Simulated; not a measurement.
Gas-phase electronic energies from the program, PBE0-D4/def2-TZVP geometries. CBS: MP2 limit from def2 TZ/QZ plus the TZ coupled-cluster correction, frozen cores. Functionals use def2-TZVPP. B3LYP here is the variant with VWN-RPA as its local correlation; programs differ in this. For Br outer-core shells are correlated without core-valence functions, which leaves a few kJ/mol of doubt a bond. Scalar relativity is left out up to krypton. Each species was taken in one conformer, which may not be the lowest.

Consider the formal exchange of groups at a B–C bond: `NBCBr` + `CCC` → `CCCBN` + `CBr`.

```json
{"level": "PBE-D4", "ΔE (kJ/mol)": "25.8"}
{"level": "B3LYP-D4", "ΔE (kJ/mol)": "25.6"}
{"level": "r2SCAN", "ΔE (kJ/mol)": "26.9"}
{"level": "HF/def2-TZVPP", "ΔE (kJ/mol)": "22.5"}
{"level": "MP2/def2-TZVPP", "ΔE (kJ/mol)": "24.8"}
{"level": "SCS-MP2/def2-TZVPP", "ΔE (kJ/mol)": "23.6"}
{"level": "HF/CBS(def2)", "ΔE (kJ/mol)": "21.8"}
{"level": "CCSD/CBS(def2)", "ΔE (kJ/mol)": "24.4"}
```

What does CCSD(T)/CBS give? (An estimate is asked.)

The program gave: +25.0 kJ/mol. The listed levels differ from it by 0.8, 0.6, 1.9, -2.5, -0.2, -1.4, -3.2, -0.6 kJ/mol.

Largest T1 diagnostic among the species: 0.010.

CCSD(T)/CBS has its own doubt, a few kJ/mol and more with outer-core shells, so smaller differences from it don't rank the levels.

Wall-clock times of runs on species here (5 to 15 atoms): PBE-D4/def2-TZVPP single point (4 runs), 1.7 to 2.6 s each; B3LYP-D4/def2-TZVPP single point (4 runs), 2.2 to 4.2 s each; PBE0-D4/def2-TZVP relaxation (4 runs), 9 to 37 s each; CCSD(T)/def2-TZVPP single point (4 runs), 6 s to 10 min each. They ran on 2 to 4 threads of Arm Neoverse V1 or Arm Neoverse V2 (where recorded). Some hosts were shared, and the program was a development build.
